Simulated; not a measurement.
Basis sets compared for Cu(NCMe)(OMe) (C₃H₆CuNO). The state is a singlet with charge 0. Geometry r2SCAN-D4/def2-SVP. The program on 4 threads of AMD EPYC 9R14 on a shared host; times are rough, and most runs start from earlier orbitals.

```xyz
12

C     0.3332   -1.4590   -1.5257
C     0.5693   -2.6317   -2.3383
C    -0.5578    2.4932    2.4646
Cu   -0.1489    0.9174    0.1562
N     0.1408   -0.5126   -0.8701
O    -0.4350    2.3849    1.0934
H     0.4958   -2.3738   -3.4063
H    -0.1760   -3.4109   -2.1140
H     1.5740   -3.0394   -2.1444
H    -1.4024    1.9043    2.8959
H    -0.7448    3.5502    2.7588
H     0.3516    2.1774    3.0299
```

Binding counts from free atoms (C triplet, Cu doublet, N quartet, O triplet, H doublet) in the same basis, without a counterpoise term.

```json
{"level": "PBE-D4/def2-SVP", "functions": "131", "energy (Eh)": "-1887.4708", "HOMO (eV)": "-3.82", "LUMO (eV)": "-1.47", "binding per atom (eV)": "4.24", "wall time": "0.9 s"}
{"level": "PBE0-D4/def2-SVP", "functions": "131", "energy (Eh)": "-1887.4768", "HOMO (eV)": "-5.02", "LUMO (eV)": "-0.65", "binding per atom (eV)": "4.08", "wall time": "1.3 s"}
```

**Question.** Estimate the rows for PBE-D4/def2-TZVP (with forces), PBE0-D4/def2-TZVP.

**Answer.** 
| level | functions | energy (Eh) | HOMO (eV) | LUMO (eV) | binding per atom (eV) | wall time |
| --- | --- | --- | --- | --- | --- | --- |
| PBE-D4/def2-TZVP (with forces) | 236 | -1888.0080 | -4.16 | -1.69 | 4.16 | 2 s |
| PBE0-D4/def2-TZVP | 236 | -1888.0012 | -5.34 | -0.81 | 4.02 | 2.8 s |
